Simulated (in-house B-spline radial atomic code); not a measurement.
Whole-atom quantities along the 66-electron series, configuration 1s2 2s2 2p6 3s2 3p6 3d10 4s2 4p6 4d10 4f14 5s2 5p1/2(2) 5p3/2(2). Breit and QED terms are first order and not part of the total energy; the density at the nucleus is averaged over the nuclear charge. Computed with a radial B-spline atomic code at the basis-set limit: Dirac-Hartree-Fock, jj configuration that fills j = l - 1/2 first, finite nuclei.

For ions that NIST doesn't list, the configuration is carried over from the isoelectronic series.

```
  ion    Z  E/Z² (Eh)  Σ<r²> (bohr²)  n(0)/Z³ (bohr⁻³)  Lamb diamagnetic shielding (ppm)  repulsion over attraction  Breit energy (eV)  vacuum polarisation (eV)
Bk31+   97    -3.3762         6.3849            8.9758                           14800.8                    0.11082            1202.53                   -298.54
Cf32+   98    -3.3952         6.1569            9.4355                           15072.5                    0.10947            1248.85                   -318.03
Es33+   99    -3.4144         5.9405            9.9482                             15350                    0.10812            1296.67                   -338.93
Fm34+  100    -3.4337         5.7351            10.461                             15633                    0.10678            1345.98                   -361.12
Md35+  101    -3.4531         5.5399            11.044                           15922.4                    0.10544            1396.91                   -384.97
No36+  102    -3.4727         5.3541            11.666                           16218.3                     0.1041            1449.48                   -410.48
Lr37+  103    -3.4924         5.1772            12.268                           16520.3                    0.10278            1503.69                    -437.5
Rf38+  104    -3.5124         5.0085            12.975                           16830.1                    0.10145            1559.73                   -466.69
Db39+  105    -3.5326         4.8475            13.732                           17147.6                    0.10012            1617.59                   -497.97
Sg40+  106     -3.553         4.6938            14.544                           17473.1                   0.098794            1677.37                   -531.49
Bh41+  107    -3.5736         4.5469            15.413                           17807.2                   0.097471            1739.12                   -567.44
Hs42+  108    -3.5945         4.4063            16.377                           18150.7                   0.096147            1802.98                   -606.19
Mt43+  109    -3.6156         4.2718            17.267                           18501.5                   0.094835            1868.82                   -646.97
Ds44+  110     -3.637         4.1429            18.267                             18863                    0.09352            1936.95                   -691.01
Rg45+  111    -3.6588         4.0194            19.429                           19236.5                   0.092199            2007.53                   -738.86
Cn46+  112    -3.6809         3.9008             20.62                           19620.5                   0.090881            2080.49                   -789.97
Fl48+  114    -3.7262         3.6777            23.296                           20425.5                   0.088242            2234.25                   -904.27
Mc49+  115    -3.7495         3.5726            24.851                           20849.1                   0.086916            2315.38                   -968.56
Lv50+  116    -3.7732         3.4716            26.446                           21285.9                   0.085593            2399.38                  -1037.31
Ts51+  117    -3.7974         3.3743            28.223                           21739.1                   0.084264            2486.58                  -1111.92
Og52+  118    -3.8221         3.2807            30.141                             22209                   0.082931            2577.09                  -1192.51
```

(1) With what power of Z does the column «vacuum polarisation (eV)» change over this range?

Results:

(1) A fit of the logarithm of its size against log Z from Z = 97 to 118 has slope 7.06.

Cost: 21 timed runs behind this took 0.62 to 2.1 s of wall time each (median 1 s), on one thread (processor not recorded).
